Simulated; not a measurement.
```xyz
12

Cu   -1.9047    2.1795   -1.4373
C    -0.7936    0.9082   -0.5989
C     0.5741    0.8560   -0.8741
C     1.3935   -0.0808   -0.2566
C     0.8606   -0.9848    0.6494
C    -0.4957   -0.9466    0.9340
C    -1.3140   -0.0093    0.3158
H     1.0200    1.5501   -1.5783
H     2.4538   -0.1024   -0.4862
H     1.4997   -1.7161    1.1317
H    -0.9226   -1.6498    1.6416
H    -2.3711   -0.0040    0.5588
```

The species carries charge 0 and has multiplicity 1.

Task: List the B3LYP/def2-TZVPP orbital energies in eV. (Estimate.)

Result: the program gave: Occupied: -8789.70, -1056.18, -925.73, -925.66, -925.66, -276.67, -276.61, -276.60, -276.58, -276.58, -276.57, -117.00, -76.15, -75.92, -75.90, -22.99, -20.06, -19.88, -16.13, -15.90, -13.81, -11.99, -11.99, -11.21, -10.52, -9.89, -9.15, -8.55, -8.04, -7.76, -7.65, -7.64, -6.73, -6.48, -6.29. Lowest empty: -2.33, -0.34, -0.07, 0.53, 1.40, 1.60, 2.12, 2.40.

B3LYP here is the variant with VWN-RPA as its local correlation; programs differ in this.
